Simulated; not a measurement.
Question: The mean radii <r> (bohr) of the occupied orbitals of an atom or ion are listed with their occupations. Calculated with a radial shooting solver on a logarithmic mesh with Libxc functionals: Dirac Kohn-Sham, AM05, spin-unpolarised, spherical densities, finite nucleus; Fermi nuclear charge, rms radius of each element as measured or else 0.836 A^(1/3) + 0.57 fm.

| orbital | occ. | <r> |
|---|---|---|
| 1s1/2 | 2 | 0.009832 |
| 2s1/2 | 2 | 0.04030 |
| 2p1/2 | 2 | 0.03123 |
| 2p3/2 | 4 | 0.04462 |
| 3s1/2 | 2 | 0.1068 |
| 3p1/2 | 2 | 0.09866 |
| 3p3/2 | 4 | 0.1225 |
| 3d3/2 | 4 | 0.1044 |
| 3d5/2 | 6 | 0.1109 |
| 4s1/2 | 2 | 0.2293 |
| 4p1/2 | 2 | 0.2246 |
| 4p3/2 | 4 | 0.2683 |
| 4d3/2 | 4 | 0.2596 |
| 4d5/2 | 6 | 0.2712 |
| 4f5/2 | 6 | 0.2504 |
| 4f7/2 | 8 | 0.2558 |
| 5s1/2 | 2 | 0.4537 |
| 5p1/2 | 2 | 0.4607 |
| 5p3/2 | 4 | 0.5467 |
| 5d3/2 | 4 | 0.5783 |
| 5d5/2 | 6 | 0.6041 |
| 6s1/2 | 2 | 0.9294 |
| 6p1/2 | 2 | 0.9910 |
| 5f5/2 | 6 | 0.7026 |
| 5f7/2 | 8 | 0.7196 |
| 6p3/2 | 4 | 1.221 |
| 6d3/2 | 4 | 1.566 |
| 7s1/2 | 2 | 2.219 |
| 6d5/2 | 4 | 1.673 |
| 7d3/2 | 2 | 6.956 |

Name the element and its charge. Open shells, if any, fill j = l - 1/2 first.

Answer: Z = 112, copernicium, charge 0: Cn in [Rn] 5f14 6d8 7s2 7d2. The 1s radius gives Z: for a bare nucleus <r> = (2 gamma + 1)/(2Z) with gamma = sqrt(1 - (Z/c)^2), 0.009609 bohr for Z = 112, and screening makes it slightly larger (0.009832 here). The occupations add up to 112, and the charge is Z minus that.

Cost: the calculation behind this took 0.3 s of wall time on one thread (processor not recorded).
